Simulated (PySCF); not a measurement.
Isomers of C2H8O3Si2 side by side.

PySCF, B3LYP/def2-SVPD, density fitting, gas phase; each molecule at its own GFN2-xTB geometry, one conformer. Singlet excitations by full TDDFT with frozen cores and triplets by Tamm–Dancoff TDDFT. 

Torsions of the conformers computed, which needn't be the lowest (atom-mapped SMILES):
- `[CH2:1]=[CH:2][O:3][Si@H:4]([OH:5])[O:6][SiH3:7]`: C1–C2–O3–Si4 1°, C2–O3–Si4–O5 -58°, O3–Si4–O6–Si7 29°, H–O5–Si4–O3 -161°
- `[O:1]=[C:2]([CH2:3][SiH2:4][OH:5])[O:6][SiH3:7]`: O1–C2–C3–Si4 -66°, C2–C3–Si4–O5 47°, O1–C2–O6–Si7 1°, H–O5–Si4–C3 -17°
- `[O:1]=[C:2]([OH:3])[SiH2:4][O:5][CH2:6][SiH3:7]`: O1–C2–Si4–O5 -21°, C2–Si4–O5–C6 49°, Si4–O5–C6–Si7 -158°, H–O3–C2–O1 0°
- `[O:1]=[C:2]([CH2:3][O:4][SiH3:5])[SiH2:6][OH:7]`: O1–C2–C3–O4 0°, C2–C3–O4–Si5 0°, O1–C2–Si6–O7 178°, H–O7–Si6–C2 180°
- `[O:1]=[CH:2][CH2:3][O:4][SiH2:5][O:6][SiH3:7]`: O1–C2–C3–O4 -1°, C2–C3–O4–Si5 20°, C3–O4–Si5–O6 53°, O4–Si5–O6–Si7 -79°
- `[O:1]=[CH:2][SiH2:3][O:4][CH2:5][O:6][SiH3:7]`: O1–C2–Si3–O4 -174°, C2–Si3–O4–C5 -179°, Si3–O4–C5–O6 57°, O4–C5–O6–Si7 65°
- `[O:1]=[C:2]([SiH3:3])[O:4][CH2:5][O:6][SiH3:7]`: O1–C2–O4–C5 -1°, C2–O4–C5–O6 -78°, O4–C5–O6–Si7 71°

The conformers of `O[Si@@H]1COC[SiH2]O1`, `C[Si@H]1OCO[SiH2]O1`, `O=COC[SiH2][SiH2]O`, `O[Si@@H]1CC[Si@@H](O)O1`, `O[Si@@H]1CC[Si@H](O)O1` and `CC1O[SiH2]O[SiH2]O1` aren't listed.

Reference: `C=CO[Si@H](O)O[SiH3]`, with HOMO energy -6.86 eV, LUMO energy -0.28 eV, lowest singlet excitation 5.97 eV, lowest triplet excitation 4.46 eV and mean polarisability 83.5 au.

Changes against it:

```
               molecule  Δ electronic energy (kcal/mol)  Δ HOMO energy (eV)  Δ LUMO energy (eV)  Δ lowest singlet excitation (eV)  Δ lowest triplet excitation (eV)  Δ mean polarisability (au)
    C[Si@H]1OCO[SiH2]O1                           -14.8               -0.84               +0.39                             +0.89                             +2.21                        -5.8
     O=COC[SiH2][SiH2]O                           +70.1               -0.83               -0.55                             -0.28                             +0.85                        +6.3
   O=C(CO[SiH3])[SiH2]O                           +61.5               -0.19               -1.65                             -2.38                             -1.44                        +3.6
O[Si@@H]1CC[Si@@H](O)O1                           -32.7               -0.75               +0.25                             +0.76                             +2.07                        -5.8
 O[Si@@H]1CC[Si@H](O)O1                           -33.5               -0.94               +0.16                             +0.89                             +2.27                        -5.7
     O=CCO[SiH2]O[SiH3]                           +32.9               -0.75               -1.33                             -1.60                             -0.63                        -0.6
    CC1O[SiH2]O[SiH2]O1                            -7.6               -0.87               +0.20                             +0.72                             +2.05                        -5.7
     O=C[SiH2]OCO[SiH3]                           +73.1               -0.04               -1.66                             -2.76                             -1.94                        +2.5
   O=C([SiH3])OCO[SiH3]                           +77.4               -0.98               -1.02                             -0.99                             -0.11                        +4.1
```

Rows whose labels were lost:

```json
{"row": "P", "Δ electronic energy (kcal/mol)": "+28.5", "Δ HOMO energy (eV)": "-1.39", "Δ LUMO energy (eV)": "-0.52", "Δ lowest singlet excitation (eV)": "-0.19", "Δ lowest triplet excitation (eV)": "+0.87", "Δ mean polarisability (au)": "+1.3"}
{"row": "Q", "Δ electronic energy (kcal/mol)": "+19.0", "Δ HOMO energy (eV)": "+0.33", "Δ LUMO energy (eV)": "+0.06", "Δ lowest singlet excitation (eV)": "-0.61", "Δ lowest triplet excitation (eV)": "+0.55", "Δ mean polarisability (au)": "-2.5"}
{"row": "R", "Δ electronic energy (kcal/mol)": "+68.7", "Δ HOMO energy (eV)": "-0.74", "Δ LUMO energy (eV)": "-0.80", "Δ lowest singlet excitation (eV)": "-1.02", "Δ lowest triplet excitation (eV)": "-0.15", "Δ mean polarisability (au)": "+6.1"}
```

Problem. Which row belongs to which of `O=C(C[SiH2]O)O[SiH3]`, `O=C(O)[SiH2]OC[SiH3]` and `O[Si@@H]1COC[SiH2]O1`?

Solution. P = `O=C(C[SiH2]O)O[SiH3]`, Q = `O[Si@@H]1COC[SiH2]O1` and R = `O=C(O)[SiH2]OC[SiH3]`. P and Q are told apart most clearly by the HOMO energy (-1.39 against +0.33 eV); P and R are told apart most clearly by the electronic energy (+28.5 against +68.7 kcal/mol); Q and R are told apart most clearly by the electronic energy (+19.0 against +68.7 kcal/mol); R comes close to the labelled row of `O=C([SiH3])OCO[SiH3]` in every column.

Problem. Which row has the smallest HOMO–LUMO gap and which the largest, and does the HOMO or the LUMO shift more there?

Solution. Smallest, counted from the reference: `O=C[SiH2]OCO[SiH3]`, -1.62 eV (HOMO -0.04, LUMO -1.66), the larger shift being that of the LUMO. Largest: `C[Si@H]1OCO[SiH2]O1`, +1.23 eV (HOMO -0.84, LUMO +0.39), the larger shift being that of the HOMO.

Problem. Fit a straight line for the change of the lowest singlet excitation against that of the lowest triplet excitation over the labelled rows, and test it on P, Q and R.

Solution. Over the 9 labelled rows the slope is 0.873 eV/eV, the intercept -1.05 eV, r = 1.00 and the standard error 0.068 eV. P: predicted -0.29, computed -0.19 eV; Q: predicted -0.56, computed -0.61 eV; R: predicted -1.18, computed -1.02 eV. The mean miss is 0.099 eV, against 0.3 eV for guessing the labelled rows' mean: the line carries over to these rows.

Cost: 13 timed runs behind this (TDDFT B3LYP/def2-SVPD; inputs of 15 atoms) took 42 s to 1.7 min of wall time each (median 74 s), on one thread of Arm Neoverse N1 or Arm Neoverse V1. The hosts were shared with other jobs.
